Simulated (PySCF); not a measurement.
C8H11, charge +1, singlet, at a GFN2-xTB geometry (a state made from the parent by changing its charge). Base run: CAMB3LYP/STO-3G in PySCF.

PySCF was given this input:
```python
from pyscf import gto, scf, dft

mol = gto.Mole()
mol.atom = '''
    C    -0.71344233    1.27617621    0.00342689
    C     0.50351216    1.61987803    0.09648157
    C     1.78267274    0.81938246   -0.02449146
    C     1.58603790   -0.63833437   -0.43355591
    C     0.72722344   -1.38747957    0.54609274
    C    -0.59858207   -1.42679592    0.52955063
    C    -1.45343811   -0.76087946   -0.50319193
    C    -1.96923710    0.68504544   -0.07082230
    H     0.68598264    2.67122401    0.31568371
    H     2.26867123    0.87586435    0.95317038
    H     2.42284070    1.32851336   -0.74758960
    H     1.16279537   -0.68608200   -1.43868999
    H     2.57346982   -1.10016929   -0.47547407
    H     1.25442682   -1.91708495    1.32523645
    H    -1.12652077   -1.97733575    1.29367870
    H    -0.94361365   -0.69359030   -1.46511511
    H    -2.37906891   -1.32231078   -0.64652126
    H    -2.49331511    0.62474616    0.88351931
    H    -2.61414783    1.07426825   -0.85883986
'''
mol.basis = 'sto-3g'
mol.charge = 1
mol.verbose = 4
mol.build()

mf = dft.RKS(mol)
mf.xc = 'camb3lyp'
mf.kernel()
mf.analyze()
```

Each row names what was changed in the base input (with any setting that the change needs).

| change | ΔE vs base (mEh) | fitting functions |
|---|---|---|
| base | 0.000 | - |
| auxbasis = default (with mf = mf.density_fit()) | -2.185 | 798 |
| auxbasis = even-tempered beta=2.0 | -10.393 | 455 |
| only_dfj = on; auxbasis = def2-universal-jfit | -3.519 | 513 |
| auxbasis = def2-universal-jfit | -2.807 | 513 |
| auxbasis = def2-universal-jkfit | -2.185 | 798 |
| auxbasis = autoaux | -10.310 | 605 |
| auxbasis = cc-pvtz-ri | -2.245 | 978 |
| auxbasis = def2-tzvp-ri | -1.723 | 773 |
| auxbasis = def2-svp-ri | -15.178 | 538 |

A fitting set is made for a task (jfit for Coulomb, jkfit for Coulomb and exchange, ri for correlation) and for a family of orbital bases.
